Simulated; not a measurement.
Values are calculated unless marked as measured or tabulated.
Pu10+, configuration [Hg] 5f2 6p2.

Level of theory: scalar-relativistic Kohn-Sham, LDA (Slater exchange, VWN5 correlation), spin-polarised, spherical densities, finite nucleus; open shells are filled with parallel spins first (spin-orbit coupling, left out, can overturn this in heavy ions); Fermi nuclear charge, rms radius 5.8948 fm (a radial shooting solver on a logarithmic mesh with Libxc functionals).

Energy parts (eV):
total: -803013.09
kinetic: 951448.97
electron-nucleus: -2026896.09
Hartree: 285237.72
exchange-correlation: -12803.69

Orbitals (lengths in bohr, moments of r in powers of bohr; <r^-3> diverges for s and p1/2; r(90%) holds 90 % of the orbital's charge):
orbital  occ.  eigenvalue (eV)  <r^-3>  r(90%)       <r^4>
1s up       1        -122239.6       -  0.0246   1.751e-07
1s down     1        -122239.5       -  0.0246   1.751e-07
2s up       1        -23173.39       -  0.0868  0.00002372
2s down     1        -23173.29       -  0.0868  0.00002372
2p up       3        -19155.75   52030  0.0851  0.00002201
2p down     3        -19155.63   52030  0.0851  0.00002201
3s up       1        -6006.394       -   0.211   0.0008353
3s down     1        -6006.011       -   0.211   0.0008352
3p up       3        -4896.398   12720   0.221    0.001010
3p down     3        -4895.998   12720   0.221    0.001010
3d up       5        -3959.874    1388   0.208   0.0007815
3d down     5        -3959.538    1388   0.208   0.0007814
4s up       1        -1661.481       -   0.442     0.01668
4s down     1        -1661.130       -   0.442     0.01668
4p up       3        -1298.732    3389   0.482     0.02337
4p down     3        -1298.387    3389   0.482     0.02336
4d up       5        -943.3848   338.4   0.511     0.02911
4d down     5        -943.0095   338.5   0.511     0.02908
4f up       7        -570.7514   76.46   0.525     0.03215
4f down     7        -570.2856   76.48   0.525     0.03207
5s up       1        -488.4913       -   0.897      0.2858
5s down     1        -487.1844       -   0.896      0.2843
5p up       3        -373.6735   841.6    1.01      0.4637
5p down     3        -372.0833   845.4    1.01      0.4597
5d up       5        -254.6952   71.04    1.19      0.8594
5d down     5        -252.7081   71.67    1.18      0.8459
5f up       2        -142.2864   10.19    1.59       2.644
5f down     0        -139.5907   10.39    1.58       2.598
6s up       1        -184.4138       -    1.78       4.490
6s down     1        -181.0719       -    1.78       4.492
6p up       2        -149.5061   210.8    2.04       7.640
6p down     0        -146.1378   209.6    2.05       7.774
6d up       0        -111.4709   17.67    2.44       15.59
6d down     0        -108.5730   17.05    2.47       16.34
7s up       0         -95.5873       -    3.09       41.61
7s down     0         -93.9582       -    3.13       43.60

The highest occupied level is 5f up at -142.29 eV. The configuration is held as typed, so some empty levels lie below it. Spin moment in Bohr magnetons: 4. For comparison, the ionisation energy in NIST's Atomic Spectra Database is 159 eV (theoretical). In exact Kohn-Sham theory the highest level is minus the ionisation energy; the functional's error, spin-orbit coupling or QED terms that a run lacks, the filling of open shells and the uncertainty of a tabulated value can all part the two. The electron density at the nucleus is 7.991e+06 e/bohr^3 (large components only). The density falls to 0.001 e/bohr^3 at r = 2.70 bohr.

The run behind this took 0.35 s of wall time on one thread (processor not recorded).
